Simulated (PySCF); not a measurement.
## How exact exchange moves a shielding

Molecule: SMILES [SiH2](O)[SiH2][SeH], H6OSeSi2.

Bonds (- single, = double, # triple, : aromatic): O1-Si2 1.671 Å, Si2-Si3 2.335 Å, Si3-Se4 2.299 Å. O1 carries H5; Si2 carries H6, H7; Si3 carries H8, H9; Se4 carries H10.

GIAO shieldings (ppm, equivalent atoms averaged) in PySCF 2.14.0 with density-fitted response routines on the PBE0-D3(BJ)/def2-SVP geometry, basis pcSseg-2, gas phase, non-relativistic:

```csv
functional,exact exchange (%),σ(O1),σ(Si2),σ(Si3)
BLYP,0,304.7,339.0,370.2
BP86,0,309.6,348.9,385.0
PBE,0,309.7,349.7,388.6
B3LYP,20,311.4,352.7,384.4
mPW1PW91,25,316.6,365.8,402.4
BHandHLYP,50,318.5,373.3,404.6
HF,100,326.8,412.2,441.2
```

**Question.** Fit each shielding as a line in the percentage of exact exchange.

**Answer.** σ(O1) = 308.6 + 0.19 x (rms 2.1 ppm); σ(Si2) = 344.9 + 0.65 x (rms 4.5 ppm); σ(Si3) = 380.3 + 0.59 x (rms 6.9 ppm). The functionals also differ in their semilocal parts, which the line can't hold; Hartree–Fock has no correlation at all.

**Question.** What does the line predict for PBE0 (25 %), and what does the run give?

**Answer.** σ(O1): 313.4 predicted, 317.2 computed; σ(Si2): 361.1 predicted, 366.6 computed; σ(Si3): 395.1 predicted, 405.0 computed ppm.

Cost: 8 timed runs behind this (inputs of 10 atoms) took 14 to 28 s of wall time each (median 20 s), on one thread of AMD EPYC 9R45. Of these: HF/pcSseg-2 NMR shielding, 14 s; mPW1PW91/pcSseg-2 NMR shielding, 20 s; PBE/pcSseg-2 NMR shielding, 27 s; BLYP/pcSseg-2 NMR shielding, 28 s. Each time covers all that its run computed. The hosts were shared, so the times are rough.
